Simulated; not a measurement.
Program: an electronic-structure code.

The input (input.yaml):

```yaml
accuracy: low
crystal:
  lattice:
    - [7.67918, 0.0, 0.0]
    - [3.83959, 6.650365, 0.0]
    - [0.0, 0.0, 17.418765]
  atoms:
    - { symbol: H, position: [0.1666667, 0.1666667, 0.0574094] }
    - { symbol: H, position: [0.6666667, 0.1666667, 0.0574094] }
    - { symbol: H, position: [0.1666667, 0.6666667, 0.0574094] }
    - { symbol: H, position: [0.6666667, 0.6666667, 0.0574094] }
    - { symbol: Si, position: [0.1666667, 0.1666667, 0.1435234] }
    - { symbol: Si, position: [0.6666667, 0.1666667, 0.1435234] }
    - { symbol: Si, position: [0.1666667, 0.6666667, 0.1435234] }
    - { symbol: Si, position: [0.6666667, 0.6666667, 0.1435234] }
    - { symbol: Si, position: [-0.1689733, 0.31720222, 0.18394221] }
    - { symbol: Si, position: [0.33279555, 0.32382856, 0.19891755] }
    - { symbol: Si, position: [-0.17446315, 0.84106849, 0.18696563] }
    - { symbol: Si, position: [0.33081025, 0.83927555, 0.18813723] }
    - { symbol: Si, position: [-0.15333114, 0.32512057, 0.31134814] }
    - { symbol: Si, position: [0.31557213, 0.34553739, 0.33622879] }
    - { symbol: Si, position: [-0.12795169, 0.80060662, 0.31614602] }
    - { symbol: Si, position: [0.37636379, 0.81569965, 0.31305892] }
    - { symbol: Si, position: [0.0332438, -0.01809748, 0.36578677] }
    - { symbol: Si, position: [0.5332164, -0.00948644, 0.34924177] }
    - { symbol: Si, position: [-0.0111658, 0.4832243, 0.37877797] }
    - { symbol: Si, position: [0.49643815, 0.51348718, 0.36940696] }
    - { symbol: Si, position: [0.26086027, 0.77932367, 0.46090951] }
    - { symbol: F, position: [0.36538491, 0.92297282, 0.46474629] }
    - { symbol: F, position: [0.24919323, 0.72278573, 0.54678066] }
basis:
  ecutwfc: 420.0
kpoints:
  mp_grid: { grid: [2, 2, 1] }
hamiltonian:
  xc: pbe
  dispersion: d3bj
  pseudopotentials: { kind: paw, paw: { folder: soft_1 } }
scf:
  occupations: { method: fermi_dirac, width: 0.05 }
  lower_state_search: "off"
  max_iter: 91
md:
  timestep: 10.0
  n_steps: 25
  ensemble: nvt_langevin
  temperature: 1800.0
  initial_velocities: maxwell_boltzmann
  seed: 531964
  friction: 0.005
  constraints: [{ sites: [0, 1, 2, 3, 4, 5, 6, 7] }]
```

Run as:

```bash
$ dft run input.yaml --threads 1 --pin off --max-ram 3072MiB --backend cpu --events-out ev --progress --plain --runs-dir out
```

What happens when this is run, and what is wrong with the input?

The time step is many times too long. The program accepted the input, but its numbers aren't properties of this system. The calculation hadn't finished when its time ran out.

```
WARN: dispersion: an atom stands within reach of a switch of its C6 between two reference coordination numbers of its element: through that C6 alone, e_disp changes by 0.025 eV or more while the distances to its neighbours run over a stretch of 0.05 Å that contains this geometry (sites counted from …
md step     0: t =     0.00 fs  T =  1800.0 K  F+E_penalty+E_count = -12488.80634931 eV  E_kin = 3.490020 eV  (12 SCF iters)
[... lines left out ...]
Error: SIGTERM received: cancelled by the caller after 1 completed SCF iterations
```

The PBE-D3(BJ) dynamics run behind this (23 atoms in its input) was stopped at its time limit after 4 min of wall time on one thread of Arm Neoverse V1, with a peak memory of 0.98 GiB. The host was shared with other jobs. The program was a development build.
